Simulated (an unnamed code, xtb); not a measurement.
One start, two levels: C3H4Al (charge -1), drawn as [CH3][Al]1[C-]=[CH]1.

```xyz
8

C      0.1510    -1.0530     1.1539
C     -1.3702     1.2946    -1.3104
C      0.0263     1.4514    -1.6116
Al    -0.2964     0.2361    -0.2961
H      1.0863    -1.5902     0.8946
H     -0.6763    -1.7833     1.2670
H      0.2920    -0.5027     2.1067
H      0.7873     1.9471    -2.2040
```
Charge -1, spin multiplicity 1.

With GFN2-xTB as run in xtb 6.7.1 the first stationary point (minimum) lies 67.8 kcal/mol below the start; it rearranges (lost C3–Al4); point group Cs.

Question: What does B3LYP (VWN5)-D3(BJ)/def2-TZVPD, restricted in the unnamed code give from the same start?

Answer: A different structure: the first stationary point (minimum) lies 36.8 kcal/mol below the start; it rearranges (lost C2–Al4); point group Cs.
Bonds (Å): C1–Al4 2.036, C1–H5 1.097, C1–H6 1.097, C1–H7 1.097, C2–C3 1.253, C3–Al4 2.243, C3–H8 1.069; angles (°): Al4–C1–H5 110.2, Al4–C1–H6 111.5, Al4–C1–H7 111.3, H5–C1–H6 108.5, H5–C1–H7 108.5, H6–C1–H7 106.7, C2–C3–Al4 88.6, C2–C3–H8 161.1, Al4–C3–H8 110.3, C1–Al4–C3 113.1. B3LYP (VWN5)-D3(BJ): Another start of this set ends 10.8 kcal/mol lower at this level (bonds 1 Al–C, 2 Al–H, 2 C–C, 2 C–H; C1). Bonds are judged by distance (1.2 times the sum of covalent radii, 1.32 for bridging hydrogen, 1.5 where pieces are held stiffly; atoms across a flat four-ring of two O, N, S or halogen bridges, and doubly bridged s-block atoms, are not joined).
